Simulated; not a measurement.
Reactions of C₂H₂FNOZn (`N=C1O[CH]1[Zn][F]`).

Isolated molecules relaxed with PBE0-D4/def2-TZVP; ΔE leaves out vibrations. CBS: MP2 limit from def2 TZ/QZ plus the TZ coupled-cluster correction, frozen cores. This one scheme is used for every species, atoms too. For atomizations the MP2-based limit and the directly extrapolated one differ by several kJ/mol either way, and by 10 to 25 for some Ge, Se and Sn compounds, so smaller differences from it don't rank the levels. Open shells (•) are unrestricted, without spin–orbit coupling. Spin–orbit coupling would lower the free atoms: a little for C, F, O. Scalar relativity is left out up to krypton. One conformer a species, not always the lowest.

Problem. Order these by ΔE at CCSD(T)/CBS, lowest first. (An estimate is asked.)
A. `N=C1O[CH]1[Zn][F]` + H₂ → `N=C1CO1` + `[F][ZnH]`
B. `N=C1O[CH]1[Zn][F]` + NH₃ → `N=C1OC1N` + `[F][ZnH]`
C. `N=C1O[CH]1[Zn][F]` + `O[SiH3]` → `[F][Zn][O][SiH3]` + `N=C1CO1`
D. `N=C1O[CH]1[Zn][F]` + `[SiH3]N[SiH3]` → `[F][Zn][N]([SiH3])[SiH3]` + `N=C1CO1`
E. `N=C1O[CH]1[Zn][F]` → 2 C• + F• + 2 H• + N• + O• + Zn (atom)
F. `N=C1O[CH]1[Zn][F]` + `CNC` → `C[N](C)[Zn][F]` + `N=C1CO1`

Solution. C (-62.0 kJ/mol), D (-45.4 kJ/mol), A (-35.4 kJ/mol), F (-9.0 kJ/mol), B (+7.8 kJ/mol), E (+2990.1 kJ/mol).

Largest T1 diagnostic: 0.018, for `[F][ZnH]`.

Wall times of runs on species here (2 to 11 atoms): PBE0-D4/def2-TZVP relaxation (12 runs), 0.15 to 63 s each; PBE0-D4/def2-TZVP vibrational analysis (12 runs), 0.15 s to 3.8 min each. They ran on 2 to 4 threads of various AMD EPYC, Arm Neoverse and Intel Xeon processors (where recorded). Some hosts were shared, so the times are rough. The program was a development build.
